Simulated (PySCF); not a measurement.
The vertical singlet excitations below were computed for one of the candidates. The calculation used TDDFT CAM-B3LYP/def2-SVPD, vertical, gas phase, core orbitals frozen in the response in PySCF 2.14.0, density-fitted response routines. Geometries: GFN2-xTB, one conformer each.

| state | E (eV) | f |
| --- | --- | --- |
| S1 | 6.22 | 0.014 |
| S2 | 6.76 | 0.017 |
| S3 | 6.86 | 0.027 |
| S4 | 7.12 | 0.127 |
| S5 | 7.33 | 0.012 |
| S6 | 7.40 | 0.0020 |
| S7 | 7.57 | 0.022 |
| S8 | 7.62 | 0.025 |

Question: Which structure fits? All have the formula C4H10OSi2.
A. `[SiH3]O[C@@H]1C=CC[SiH2]1`
B. `C=C[C@@H]1C[Si@@H](O)[SiH2]1`
C. `OCCC1=C[SiH2][SiH2]1`
D. `C1CC12C[SiH2]O[SiH2]2`
E. `O[SiH2][Si@H]1C=CCC1`

Answer: A. Its S1 lies at 6.22 eV; the nearest of the others has S1 at 5.94 eV. S1 is HOMO→LUMO (76%), HOMO-1→LUMO (16%). Löwdin shares by element: HOMO carbon 47% or more, oxygen 20% (atoms not listed hold the other 32%); LUMO silicon 33%, hydrogen 9% or more, carbon 8% or more (atoms not listed hold the other 50%). At the same level the other candidates give, for their lowest levels:
- `OCCC1=C[SiH2][SiH2]1`: 5.94 eV (f 0.001); 6.21 eV (f 0.001); 6.36 eV (f 0.029); 6.80 eV (f 0.000); 6.85 eV (f 0.022); T1 4.35 eV; HOMO -9.07, LUMO 0.42 eV
- `C=C[C@@H]1C[Si@@H](O)[SiH2]1`: 5.28 eV (f 0.016); 5.61 eV (f 0.008); 6.17 eV (f 0.111); 6.45 eV (f 0.041); 6.51 eV (f 0.135); T1 4.22 eV; HOMO -8.04, LUMO 0.22 eV
- `C1CC12C[SiH2]O[SiH2]2`: 6.98 eV (f 0.006); 7.21 eV (f 0.013); 7.31 eV (f 0.009); 7.57 eV (f 0.007); 7.63 eV (f 0.023); T1 6.72 eV; HOMO -9.16, LUMO 0.94 eV
- `O[SiH2][Si@H]1C=CCC1`: 5.80 eV (f 0.011); 6.35 eV (f 0.026); 6.52 eV (f 0.041); 6.66 eV (f 0.125); 6.87 eV (f 0.010); T1 4.29 eV; HOMO -8.49, LUMO 0.36 eV
Triplets come from the Tamm–Dancoff approximation.

Cost: 5 timed runs behind this (TDDFT CAM-B3LYP/def2-SVPD; inputs of 17 atoms) took 63 s to 2.1 min of wall time each (median 97 s), on one thread of various Arm Neoverse and Intel Xeon processors. The hosts were shared with other jobs, which can slow a run.
